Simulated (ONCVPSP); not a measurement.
Co (Z = 27): ONCV pseudisation with PBE, scalar-relativistic reference atom.

Input for ONCVPSP 4.0.1:

```
# ATOM AND REFERENCE CONFIGURATION
# atsym  z   nc   nv     iexc    psfile
  Co 27.00    4    4        4      upf
#
#   n    l    f
    1    0    2.00
    2    0    2.00
    2    1    6.00
    3    0    2.00
    3    1    6.00
    3    2    7.00
    4    0    1.75
    4    1    0.25
#
# PSEUDOPOTENTIAL AND OPTIMIZATION
# lmax
    2
#
#   l,   rc,      ep,       ncon, nbas, qcut
    0    2.25    0.00    4    7    3.10
    1    0.40    0.00    4    8   35.20
    2    1.50    0.00    4    9    9.90
#
# LOCAL POTENTIAL
# lloc, lpopt,  rc(5),   dvloc0
    4    5    0.40    3.00
#
# VANDERBILT-KLEINMAN-BYLANDER PROJECTORs
# l, nproj, debl
    0    2    3.90
    1    3    3.00
    2    2    1.60
#
# MODEL CORE CHARGE
# icmod, fcfact, rcfact
    1    0.30    0.00
#
# LOG DERIVATIVE ANALYSIS
# epsh1, epsh2, depsh
   -4.00    5.00    0.02
#
# OUTPUT GRID
# rlmax, drl
    6.00    0.01
#
# TEST CONFIGURATIONS
# ncnf
    4
# nvcnf
#   n    l    f
    4
    3    1    6.00
    3    2    7.00
    4    0    2.00
    4    1    0.00
#
    4
    3    1    6.00
    3    2    7.00
    4    0    1.00
    4    1    0.00
#
    4
    3    1    6.00
    3    2    7.00
    4    0    0.00
    4    1    0.00
#
    4
    3    1    6.00
    3    2    6.00
    4    0    2.00
    4    1    0.00
#
```

Command:

```bash
oncvpsp.x < Co.dat > Co.out
```

Resulting log (shortened: citation, most of the input echo, consistency checks and plot data are left out):

```
[... start of the log left out ...]
    Energy error per electron        Cutoff
         Ha          eV             Ha
         0.01000     0.27211        2.76
         0.00100     0.02721        4.66
         0.00010     0.00272       17.07
         0.00001     0.00027       22.93

Calculating optimized projector #   2

 for l=   0

    Fraction of norm inside rc  0.127885
    Optimizing pswf for qcut=   3.09 a_B^-1,  ecut=   4.78 Ha
    Residual kinetic energy error=  2.42D-01 Ha

    Energy error per electron        Cutoff
         Ha          eV             Ha
         0.01000     0.27211       13.85
         0.00100     0.02721       29.72
         0.00010     0.00272       34.58
         0.00001     0.00027       41.33

   Wellstate for l =  1  n =  5
     eigenvalue =   2.9441
     asymptotic potential =   3.4441
     half-point radius =  2.3461

Calculating optimized projector #   1

 for l=   1

    Fraction of norm inside rc  0.069159
    Optimizing pswf for qcut=  35.16 a_B^-1,  ecut= 618.21 Ha
    Residual kinetic energy error=  1.47D+00 Ha
 ERROR pspot:  first pseudo wave function has node,          program will stop
 ERROR pspot: try changing psp parameters for this l
```

The run stopped because the optimised pseudo-wave of the first projector has a node, so the radial equation cannot be inverted for a potential.

The run took about 0.67 s on one core of a shared server CPU.
